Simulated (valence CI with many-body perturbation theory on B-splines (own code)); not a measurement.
**E1 transitions of Lr XC**

Method: valence CI with perturbative core correlation (CI+MBPT): four valence electrons over a frozen Dirac-Fock core [Ne], radial functions for each j: 11 s, 11 p, 10 d, 8 f, 5 g, 2 h, with the one-electron correlation potential Σ1 (screened to all orders), the two-electron term Σ2, the three-electron term Σ3, Breit, model QED; selected single and double excitations, second order for the rest, scaled by the run's own slope (own B-spline code, finite nucleus).

The last digits are not significant, and no measured levels were compared; by estimate large intervals hold to a few tenths of a per cent, small ones and those within an open d or f shell to about a per cent. Among the levels kept, up to 660 cm⁻¹ of a level comes from second order outside the variational space, and about a tenth of that is noise between levels of different J, which matters for small intervals.

Lines 101 to 150 of 516 in falling wavelength, among levels below 508.84 Ry, chosen from the strongest by gf and those to the six lowest levels. Wavelengths and rates use the calculated energies. Electric multipoles are in the length gauge, E1 and E2 with the static RPA response of the core. Weak lines are less certain than strong ones. Lines between different terms over intervals too small for the method are left out, as are lines whose strength nearly cancels. Where a level lies close to another of its J and parity, the split of strength between their lines is uncertain. The highest levels of a list are the least certain.

Levels are named by their leading jj configuration (3d3/2^4 stands for four electrons in 3d with j = 3/2), which in mixed levels can hold well under half, so a name can repeat and another be missing. Letters in brackets count levels of one name in rising energy.

```
λ vac (nm)                           Upper                           Lower   A (s⁻¹)  S (a.u.) with core polarisation  S without
     1.694      (3s 3p1/2 3d5/2^2) J=4 [b]  (3s 3p1/2 3p3/2 3d5/2) J=4 [c]  7.02e+11                         1.52e-02   1.53e-02
     1.692       (3p1/2^2 3d3/2 3d5/2) J=2       (3p1/2^2 3p3/2 3d3/2) J=1  8.30e+11                         9.93e-03   1.00e-02
     1.692      (3s 3p1/2 3d5/2^2) J=1 [b]  (3s 3p1/2 3p3/2 3d5/2) J=2 [d]  1.27e+12                         9.12e-03   9.20e-03
     1.691          (3s^2 3d3/2 3d5/2) J=2          (3s^2 3p3/2 3d3/2) J=2  7.24e+11                         8.64e-03   8.71e-03
     1.687      (3s 3p1/2 3d5/2^2) J=4 [b]  (3s 3p1/2 3p3/2 3d5/2) J=3 [c]  3.38e+11                         7.21e-03   7.27e-03
     1.687  (3s 3p1/2 3d3/2 3d5/2) J=2 [b]  (3s 3p1/2 3p3/2 3d3/2) J=2 [c]  8.65e+11                         1.02e-02   1.03e-02
     1.686  (3s 3p1/2 3p3/2 3d5/2) J=2 [d]      (3s 3p1/2 3p3/2^2) J=1 [b]  2.11e+12                         2.49e-02   2.51e-02
     1.685  (3s 3p1/2 3p3/2 3d5/2) J=4 [b]          (3s 3p1/2 3p3/2^2) J=3  1.05e+12                         2.24e-02   2.26e-02
     1.685          (3s^2 3p3/2 3d5/2) J=1              (3s^2 3p3/2^2) J=0  1.90e+12                         1.35e-02   1.36e-02
     1.683          (3s^2 3d3/2 3d5/2) J=2          (3s^2 3p3/2 3d3/2) J=1  1.32e+12                         1.55e-02   1.57e-02
     1.681       (3p1/2^2 3p3/2 3d5/2) J=1           (3p1/2^2 3p3/2^2) J=0  1.19e+12                         8.40e-03   8.47e-03
     1.681      (3s 3p3/2^2 3d5/2) J=2 [a]                (3s 3p3/2^3) J=2  2.44e+12                         2.86e-02   2.88e-02
     1.680  (3s 3p1/2 3d3/2 3d5/2) J=2 [c]  (3s 3p1/2 3p3/2 3d3/2) J=1 [c]  4.53e+11                         5.30e-03   5.34e-03
     1.680      (3s 3p1/2 3d5/2^2) J=3 [b]  (3s 3p1/2 3p3/2 3d5/2) J=3 [c]  4.51e+11                         7.39e-03   7.45e-03
     1.679  (3s 3p1/2 3d3/2 3d5/2) J=2 [a]  (3s 3p1/2 3p3/2 3d3/2) J=1 [a]  9.45e+11                         1.10e-02   1.11e-02
     1.679          (3s^2 3p1/2 3d5/2) J=2          (3s^2 3p1/2 3p3/2) J=1  1.79e+12                         2.09e-02   2.10e-02
     1.679      (3s 3p3/2^2 3d5/2) J=3 [b]                (3s 3p3/2^3) J=2  5.15e+11                         8.41e-03   8.49e-03
     1.679      (3s 3p1/2 3d5/2^2) J=3 [a]  (3s 3p1/2 3p3/2 3d5/2) J=2 [b]  4.14e+11                         6.76e-03   6.81e-03
     1.677          (3s 3p1/2^2 3d5/2) J=3          (3s 3p1/2^2 3p3/2) J=2  1.56e+12                         2.53e-02   2.55e-02
     1.676  (3s 3p1/2 3p3/2 3d5/2) J=2 [c]      (3s 3p1/2 3p3/2^2) J=1 [a]  1.80e+12                         2.09e-02   2.11e-02
     1.671  (3s 3p1/2 3d3/2 3d5/2) J=3 [a]  (3s 3p1/2 3p3/2 3d3/2) J=2 [a]  1.48e+12                         2.39e-02   2.41e-02
     1.670      (3s 3p1/2 3d3/2 3d5/2) J=5      (3s 3p1/2 3p3/2 3d3/2) J=4  1.67e+12                         4.21e-02   4.25e-02
     1.670       (3p1/2^2 3p3/2 3d5/2) J=3  (3s 3p1/2 3p3/2 3d3/2) J=2 [b]  2.03e+12                         3.26e-02   3.29e-02
     1.669  (3s 3p1/2 3p3/2 3d5/2) J=1 [c]      (3s 3p1/2 3p3/2^2) J=1 [a]  1.21e+12                         8.31e-03   8.38e-03
     1.669  (3s 3p1/2 3d3/2 3d5/2) J=2 [c]  (3s 3p1/2 3p3/2 3d3/2) J=1 [b]  9.54e+11                         1.09e-02   1.10e-02
     1.669      (3s 3p1/2 3d5/2^2) J=2 [a]  (3s 3p1/2 3p3/2 3d5/2) J=3 [a]  5.03e+11                         5.77e-03   5.82e-03
     1.669      (3s 3p3/2^2 3d5/2) J=2 [c]                (3s 3p3/2^3) J=1  3.45e+12                         3.96e-02   3.99e-02
     1.669          (3s^2 3d3/2 3d5/2) J=1          (3s^2 3p3/2 3d3/2) J=1  9.01e+11                         6.19e-03   6.25e-03
     1.668          (3s 3p1/2 3d5/2^2) J=0  (3s 3p1/2 3p3/2 3d5/2) J=1 [b]  2.05e+12                         4.70e-03   4.74e-03
     1.668  (3s 3p1/2 3p3/2 3d5/2) J=3 [a]      (3s 3p1/2 3p3/2^2) J=2 [a]  2.41e+12                         3.86e-02   3.90e-02
     1.668  (3s 3p1/2 3d3/2 3d5/2) J=4 [b]  (3s 3p1/2 3p3/2 3d3/2) J=3 [a]  8.59e+11                         1.77e-02   1.79e-02
     1.668          (3s^2 3d3/2 3d5/2) J=1          (3s^2 3p3/2 3d3/2) J=0  9.76e+11                         6.70e-03   6.76e-03
     1.663  (3s 3p1/2 3p3/2 3d5/2) J=2 [c]      (3s 3p1/2 3p3/2^2) J=2 [b]  6.22e+11                         7.06e-03   7.13e-03
     1.662  (3s 3p1/2 3p3/2 3d5/2) J=1 [b]          (3s 3p1/2 3p3/2^2) J=0  1.11e+12                         7.56e-03   7.63e-03
     1.660           (3p1/2^2 3d5/2^2) J=4  (3s 3p1/2 3d3/2 3d5/2) J=4 [b]  2.54e+11                         5.16e-03   5.21e-03
     1.659       (3p1/2^2 3d3/2 3d5/2) J=4          (3s 3p1/2 3d3/2^2) J=3  5.48e+11                         1.11e-02   1.12e-02
     1.659  (3s 3p1/2 3d3/2 3d5/2) J=1 [a]  (3s 3p1/2 3p3/2 3d3/2) J=1 [a]  8.74e+11                         5.91e-03   5.96e-03
     1.658  (3s 3p1/2 3p3/2 3d5/2) J=3 [d]      (3s 3p1/2 3p3/2^2) J=2 [b]  1.95e+12                         3.07e-02   3.10e-02
     1.657  (3s 3p1/2 3d3/2 3d5/2) J=4 [c]      (3s 3p1/2 3p3/2 3d3/2) J=4  2.62e+11                         5.29e-03   5.34e-03
     1.656  (3s 3p1/2 3d3/2 3d5/2) J=2 [a]  (3s 3p1/2 3p3/2 3d3/2) J=2 [a]  7.13e+11                         7.99e-03   8.06e-03
     1.656          (3s^2 3p3/2 3d5/2) J=3              (3s^2 3p3/2^2) J=2  3.31e+12                         5.20e-02   5.24e-02
     1.653      (3s 3p1/2 3d5/2^2) J=1 [b]  (3s 3p1/2 3p3/2 3d5/2) J=1 [c]  1.02e+12                         6.79e-03   6.84e-03
     1.653  (3s 3p1/2 3d3/2 3d5/2) J=4 [d]  (3s 3p1/2 3p3/2 3d3/2) J=3 [c]  9.05e+11                         1.82e-02   1.83e-02
     1.652  (3s 3p1/2 3d3/2 3d5/2) J=1 [a]      (3s 3p1/2 3p3/2 3d3/2) J=0  1.00e+12                         6.70e-03   6.76e-03
     1.652           (3p1/2^2 3d5/2^2) J=2       (3p1/2^2 3p3/2 3d5/2) J=2  1.50e+12                         1.67e-02   1.69e-02
     1.651              (3s^2 3d5/2^2) J=0          (3s^2 3p3/2 3d5/2) J=1  4.46e+12                         9.90e-03   9.99e-03
     1.649      (3s 3p1/2 3d5/2^2) J=3 [a]  (3s 3p1/2 3p3/2 3d5/2) J=3 [b]  1.84e+12                         2.85e-02   2.87e-02
     1.648  (3s 3p1/2 3p3/2 3d5/2) J=4 [c]          (3s 3p1/2 3p3/2^2) J=3  1.63e+12                         3.25e-02   3.27e-02
     1.647          (3s^2 3d3/2 3d5/2) J=4          (3s^2 3p3/2 3d3/2) J=3  1.82e+12                         3.62e-02   3.65e-02
     1.647      (3s 3p1/2 3d5/2^2) J=1 [b]  (3s 3p1/2 3p3/2 3d5/2) J=2 [c]  7.69e+11                         5.08e-03   5.13e-03
```

Timing: a run of the calculation behind this took 1.9 min (wall time) on one thread of Arm Neoverse V2. The host was shared with other jobs, which can slow a run.
